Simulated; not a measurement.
The numbers below are computed, except where a source is named.
Lr+, 102 electrons, occupied as [Xe] 4f14 5d10 5f14 6s1 6p6 7s2 6f1 (not the ground configuration).

Level of theory: Dirac Kohn-Sham, Wu-Cohen GGA, spin-unpolarised, spherical densities, finite nucleus; open shells fill j = l - 1/2 first; Fermi nuclear charge, rms radius 5.95 fm (estimated from 0.836 A^(1/3) + 0.57 fm) (a radial shooting solver on a logarithmic mesh with Libxc functionals).

Energy parts (eV):
part                       energy
total                 -1026444.80
kinetic                1350719.13
electron-nucleus      -2735495.27
Hartree                 374425.42
exchange-correlation    -16094.08

Orbitals (lengths in bohr, moments of r in powers of bohr; <r^-3> diverges for s and p1/2; r(90%) holds 90 % of the orbital's charge):
orbital,occ.,eigenvalue (eV),r(90%),<r^-3>,<r^2>,<r^4>,small-component weight
1s1/2,2,-153259.9,0.0215,-,0.0001872,1.048e-07,1.67e-01
2s1/2,2,-29955.36,0.0753,-,0.002700,0.00001332,4.03e-02
2p1/2,2,-29061.53,0.0643,-,0.001800,7.270e-06,4.06e-02
2p3/2,4,-22231.02,0.0801,53710,0.002952,0.00001720,3.25e-02
3s1/2,2,-7836.128,0.183,-,0.01760,0.0004738,1.40e-02
3p1/2,2,-7412.658,0.175,-,0.01557,0.0003909,1.41e-02
3p3/2,4,-5793.201,0.204,14020,0.02157,0.0007287,1.16e-02
3d3/2,4,-5126.750,0.181,2523,0.01594,0.0004474,1.15e-02
3d5/2,6,-4823.192,0.189,1801,0.01750,0.0005293,1.10e-02
4s1/2,2,-2135.023,0.381,-,0.07986,0.009124,5.32e-03
4p1/2,2,-1934.689,0.380,-,0.07836,0.008988,5.23e-03
4p3/2,4,-1489.274,0.435,3935,0.1035,0.01552,4.30e-03
4d3/2,4,-1173.811,0.435,681.2,0.1000,0.01527,4.08e-03
4d5/2,6,-1096.205,0.451,470.8,0.1075,0.01758,3.87e-03
4f5/2,6,-680.4660,0.440,123.9,0.09572,0.01575,3.53e-03
4f7/2,8,-658.5337,0.447,113.9,0.09914,0.01683,3.44e-03
5s1/2,2,-513.7758,0.755,-,0.3216,0.1443,1.89e-03
5p1/2,2,-429.1026,0.781,-,0.3400,0.1639,1.79e-03
5p3/2,4,-310.6783,0.899,1038,0.4499,0.2878,1.42e-03
5d3/2,4,-186.8826,0.995,155.8,0.5353,0.4284,1.19e-03
5d5/2,6,-169.5451,1.04,105.3,0.5795,0.5034,1.12e-03
5f5/2,6,-31.8550,1.50,16.20,1.095,2.358,6.53e-04
5f7/2,8,-29.1256,1.55,14.43,1.167,2.722,6.20e-04
6s1/2,1,-88.7051,1.65,-,1.519,3.303,4.72e-04
6p1/2,2,-62.4359,1.84,-,1.845,5.028,3.87e-04
6p3/2,4,-42.9912,2.22,158.3,2.660,10.57,2.67e-04
6d3/2,0,-15.4099,3.30,12.10,5.517,50.72,1.25e-04
6d5/2,0,-14.1110,3.49,7.747,6.157,63.14,1.11e-04
6f5/2,1,-2.4958,11.8,0.05065,73.07,8123,6.23e-06
6f7/2,0,-2.4876,11.8,0.05019,73.77,8252,6.26e-06
7s1/2,2,-16.4005,4.10,-,9.229,123.3,7.79e-05
7p1/2,0,-11.0016,4.91,-,13.05,254.8,5.58e-05
7p3/2,0,-8.5792,5.89,20.79,18.49,516.6,4.18e-05

The highest occupied level is 6f5/2 at -2.496 eV. The configuration is held as typed, so some empty levels lie below it. Summed over all electrons, <r^2> = 135.5 bohr^2, which gives a Langevin (diamagnetic) susceptibility term of -107 x 10^-6 cm^3/mol.

Time and hardware: the calculation behind this took 0.28 s on one thread (processor not recorded).
